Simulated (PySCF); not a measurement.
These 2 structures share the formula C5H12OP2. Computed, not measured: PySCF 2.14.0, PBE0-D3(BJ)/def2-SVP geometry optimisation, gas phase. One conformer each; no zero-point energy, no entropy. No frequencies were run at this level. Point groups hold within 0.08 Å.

**Question.** Order them by energy at this level, lowest first, and give relative energies in kcal/mol.
A. `[CH3:1][C:2](=[O:3])[CH2:4][P:5]([CH3:6])[CH2:7][PH2:8]` with C1–C2–C4–P5 -154°, C2–C4–P5–C6 167°, C4–P5–C7–P8 60°, P5–C7–P8–H 64° and 159°
B. `[OH:1][CH2:2][P:3]([CH2:4][PH2:5])[CH:6]1[CH2:7][CH2:8]1` with H–O1–C2–P3 -58°, O1–C2–P3–C4 -70°, C2–P3–C4–P5 176°, P3–C4–P5–H -165° and -70°, C2–P3–C6–C7 -96°

**Answer.** A (0.0), B (26.2).

As drawn, the lower has a C=O bond, which the higher lacks; the higher has a three-membered ring and an O–H bond, which the lower lacks.

| SMILES | E (Eh) | E rel (kcal/mol) | dipole (D) | point group | A, B, C (MHz) |
| --- | --- | --- | --- | --- | --- |
| CC(=O)CP(C)CP | -954.70475 | 0.0 | 3.40 | C1 | 1495, 1149, 717.5 |
| OCP(CP)C1CC1 | -954.66296 | 26.2 | 1.06 | C1 | 1298, 1200, 667.8 |

**Question.** How do the relative energies change in single points at KT2/pcSseg-1 (no added dispersion term) on the same geometries?

**Answer.** 
```
       SMILES  PBE0-D3(BJ)/def2-SVP (kcal/mol)  KT2/pcSseg-1 (kcal/mol)  shift
CC(=O)CP(C)CP                              0.0                      0.0    0.0
 OCP(CP)C1CC1                             26.2                     28.4   +2.2
```

Each column counts from its own lowest isomer. The order is unchanged; the largest shift is 2.2 kcal/mol.

Wall time of the runs with 20 atoms in the input: KT2/pcSseg-1 NMR shielding (2 runs), 58 to 82 s each; PBE0-D3(BJ)/def2-SVP geometry optimisation (2 runs), 1.7 to 3.5 min each. They ran on one thread of various AMD EPYC and Arm Neoverse processors. This isn't a like-for-like benchmark. The hosts were shared with other jobs.
